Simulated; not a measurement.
cis-[FeBr2(NCMe)4]+ (C₈H₁₂Br₂FeN₄⁺), relaxed as a quartet with UKS PBE-D4/def2-SVP, starting from the PBE-D4/def2-SVP geometry of the charge +1 sextet. Force threshold 0.03 eV/Å.

The name describes the sextet; other states may take another shape. At PBE-D4/def2-SVP a doublet of charge 1 lies 0.59 eV below the quartet, each at its own geometry.

Start:

```tsv
atom	x (Å)	y (Å)	z (Å)
Fe1	1.034	0.173	-0.558
Br2	3.221	-0.004	0.333
N3	-1.161	0.227	-0.981
C4	-2.238	0.312	-1.421
C5	-3.564	0.426	-1.999
H6	-3.482	0.668	-3.078
H7	-4.135	1.230	-1.494
H8	-4.116	-0.528	-1.886
Br9	1.393	0.773	-2.821
N10	0.257	-0.376	1.466
C11	0.080	-0.671	2.581
C12	-0.108	-1.037	3.972
H13	0.875	-1.085	4.483
H14	-0.599	-2.027	4.046
H15	-0.742	-0.286	4.485
N16	0.800	2.205	0.080
C17	0.898	3.345	0.308
C18	1.049	4.761	0.574
H19	1.033	5.327	-0.380
H20	2.018	4.946	1.081
H21	0.227	5.125	1.222
N22	0.905	-1.920	-0.999
C23	1.058	-3.019	-1.359
C24	1.278	-4.375	-1.821
H25	2.248	-4.750	-1.437
H26	1.302	-4.395	-2.930
H27	0.468	-5.043	-1.466
```

```tsv
step	energy (eV)	largest force component (eV/Å)	SCF passes
1	-188851.6160	1.277	120
2	-188851.8399	0.824	48
3	-188851.8770	0.816	46
4	-188851.9280	0.074	42
5	-188851.9307	0.071	35
6	-188851.9353	0.089	37
7	-188851.9368	0.060	33
8	-188851.9377	0.024	33
```

Force components are those of the run's own axes.

End:

```csv
atom,x (Å),y (Å),z (Å)
Fe1,0.949,0.096,-0.278
Br2,3.189,-0.040,0.468
N3,-1.211,0.175,-0.779
C4,-2.268,0.273,-1.262
C5,-3.566,0.403,-1.896
H6,-3.435,0.656,-2.967
H7,-4.154,1.206,-1.408
H8,-4.130,-0.548,-1.819
Br9,1.412,0.689,-2.500
N10,0.359,-0.389,1.523
C11,0.078,-0.681,2.617
C12,-0.226,-1.046,3.985
H13,0.718,-1.133,4.562
H14,-0.755,-2.019,4.019
H15,-0.863,-0.273,4.460
N16,0.761,2.107,0.127
C17,0.906,3.260,0.237
C18,1.121,4.688,0.360
H19,1.123,5.156,-0.646
H20,2.102,4.877,0.842
H21,0.324,5.153,0.974
N22,0.865,-1.863,-0.908
C23,1.065,-2.913,-1.375
C24,1.349,-4.205,-1.967
H25,2.334,-4.570,-1.612
H26,1.381,-4.115,-3.072
H27,0.571,-4.944,-1.687
```

By distances, no bond broke or formed. The bond that changes most is Fe1–N10, from 2.24 to 1.96 Å (atoms count from 1).

No frequencies were taken in this run, so the end may be a saddle point.

Hardware: 8 threads of Intel Xeon 6975P-C on a shared host. Wall time 41 s.
